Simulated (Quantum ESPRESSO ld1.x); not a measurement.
Input (ld1.x (Quantum ESPRESSO 7.5)):

```
 &input
    atom='U',
    iswitch=1,
    rel=2,
    dft='PBESOL',
    config='1s1.75 2s2 2p6 3s2 3p6 3d10 4s2 4p6 4d10 4f5',
    rel_dist='energy',
    verbosity='high',
    lsmall=.true.,
    prefix='ld1',
    max_out_wfc=37,
    file_charge='ld1.rho',
 /
```

Command: `OMP_NUM_THREADS=1 ld1.x < ld1.in > ld1.out`

Output (excerpt):

```
     Program LD1 v.7.5 starts

     --------------------------- All-electron run ----------------------------

     dirac relativistic calculation

     atomic number is 92.00
     dft =PBESOL   lsd =0 sic =0 latt =0  beta=0.20 tr2=1.0E-14
     Exchange-correlation= PBESOL
                           (   1   4  10   8   0   0   0)
     mesh =2141 r(mesh) =  99.30654 a.u. xmin = -8.00 dx = 0.00800
     1 Ry =  13.60569312 eV, c = 137.03599908

     n l j   nl                  e(Ry)          e(Ha)          e(eV)
     Spin orbit split results
     1 0 0.5 1S 1( 1.75)   -8663.539106773   -4331.769553387-117873.4544458
     2 0 0.5 2S 1( 2.00)   -1721.622541028    -860.811270514 -23423.8679669
     2 1 0.5 2P 1( 2.00)   -1666.671462666    -833.335731333 -22676.2204579
     2 1 1.5 2P 1( 4.00)   -1382.585849329    -691.292924664 -18811.0387822
     3 0 0.5 3S 1( 2.00)    -525.722946383    -262.861473192  -7152.8250762
     3 1 0.5 3P 1( 2.00)    -500.486394161    -250.243197080  -6809.4642912
     3 1 1.5 3P 1( 4.00)    -434.347012483    -217.173506242  -5909.5921607
     3 2 1.5 3D 1( 4.00)    -394.141709106    -197.070854553  -5362.5711411
     3 2 2.5 3D 1( 6.00)    -380.663288157    -190.331644078  -5179.1878819
     4 0 0.5 4S 1( 2.00)    -215.195822600    -107.597911300  -2927.8883236
     4 1 0.5 4P 1( 2.00)    -203.775300008    -101.887650004  -2772.5041980
     4 1 1.5 4P 1( 4.00)    -184.318829149     -92.159414575  -2507.7854262
     4 2 1.5 4D 1( 4.00)    -166.211689136     -83.105844568  -2261.4252358
     4 2 2.5 4D 1( 6.00)    -162.385411428     -81.192705714  -2209.3660755
     4 3 2.5 4F 1( 5.00)    -139.716958277     -69.858479139  -1900.9460584
     4 3 3.5 4F 1( 0.00)    -138.596364416     -69.298182208  -1885.6996022
     Averaged results
     1 0     1S 1( 1.75)   -8663.539106773   -4331.769553387-117873.4544458
     2 0     2S 1( 2.00)   -1721.622541028    -860.811270514 -23423.8679669
     2 1     2P 1( 6.00)   -1477.281053775    -738.640526887 -20099.4326741
     3 0     3S 1( 2.00)    -525.722946383    -262.861473192  -7152.8250762
     3 1     3P 1( 6.00)    -456.393473043    -228.196736521  -6209.5495376
     3 2     3D 1(10.00)    -386.054656537    -193.027328268  -5252.5411855
     4 0     4S 1( 2.00)    -215.195822600    -107.597911300  -2927.8883236
     4 1     4P 1( 6.00)    -190.804319436     -95.402159718  -2596.0250168
     4 2     4D 1(10.00)    -163.915922512     -81.957961256  -2230.1897397
     4 3     4F 1( 5.00)    -139.076618928     -69.538309464  -1892.2337977

     final scf error:  4.8E-15 reached in  37 iterations

     Etot =  -52002.987914 Ry,  -26001.493957 Ha, -707536.695039 eV

     Ekin =   63954.634412 Ry,   31977.317206 Ha,  870147.129608 eV
     Encl = -128392.292729 Ry,  -64196.146364 Ha,-1746866.134225 eV
     Eh   =   13220.011523 Ry,    6610.005761 Ha,  179867.419860 eV
     Exc  =    -785.341120 Ry,    -392.670560 Ha,  -10685.110282 eV
```

Run on one thread of a shared host, so times are rough (Intel(R) Xeon(R) Processor @ 2.60GHz): 0.8 s of CPU time, 0.83 s wall, 37 iterations on 2141 mesh points.
